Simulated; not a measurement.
# Reading a saddle point

A first-order saddle point of CH₅ClInN, closed shell, PBE0-D4/def2-TZVP, with one imaginary mode of 1448i cm⁻¹:

```xyz
9
angstrom
In -0.9236 0.3352 0.7746
N 1.2848 0.0948 0.3277
C -0.8066 -0.4519 -1.1884
H 0.6148 -0.2871 -0.6760
Cl -1.2589 1.1951 2.9040
H 1.8845 0.9001 0.1832
H 1.8420 -0.6165 0.7888
H -1.2957 0.2385 -1.8858
H -1.3415 -1.4081 -1.2282
```

Computed with an electronic-structure code (basis: def2-TZVPP and def2-QZVPP); correlated methods freeze the cores. Filled d shells of the heavier atoms are correlated. Core potentials replace the inner electrons of the atoms past krypton. The def2 sets are not built for correlating such inner shells, so the correlated values are less sure here. Extrapolation: Hartree–Fock as exp(−7.88 √X), correlation as X^−2.97.

Q: Which contacts change along the imaginary mode, and what lies on either side? (Judge from chemistry; the calculation decides.)

A: Computed: The step is CH₅ClInN ([CH3][In]([NH2])[Cl]) → CH₂ClIn ([CH2][In][Cl]) + NH₃ (still joined by a long In–N bond), with the molecules in contact on both sides. Shortening one way: N2–H4; lengthening the same way: In1–N2, C3–H4.
| pair | one side (Å) | saddle (Å) | other side (Å) |
| --- | --- | --- | --- |
| N2–H4 | 3.92 | 1.27 | 1.01 |
| In1–N2 | 2.00 | 2.27 | 2.40 |
| C3–H4 | 1.09 | 1.52 | 3.44 |

Q: Which side is lower, and how far does the saddle lie above each? (Judge from chemistry; the value comes from the calculation.)

A: The calculation gives: The side with In1–N2, C3–H4 short is lower by 39.48 kcal/mol; the saddle lies 60.35 kcal/mol above it and 20.87 kcal/mol above the other (CCSD(T) at an estimated basis limit (MP2 extrapolated from triple and quadruple zeta, plus CCSD(T) − MP2 in triple zeta); electronic energies).

The T1 diagnostic stays at or below 0.016. The restricted Hartree–Fock reference is unstable towards an unrestricted one at one or more of these structures. A large double-excitation amplitude points to some diradical character; no triplet was computed.

Labels in which every atom is bracketed show which atoms are joined, not bond orders.

For scale, one of the runs: CCSD(T)/def2-TZVPP, 224 basis functions, launched by `dft run in.yaml --threads 4 --pin off --events-out ev --progress --plain --max-ram 9574MiB`. Hardware: 4 CPU threads of an Arm Neoverse V2, shared host. Wall time 2.1 min; peak host memory 3.9 GiB.
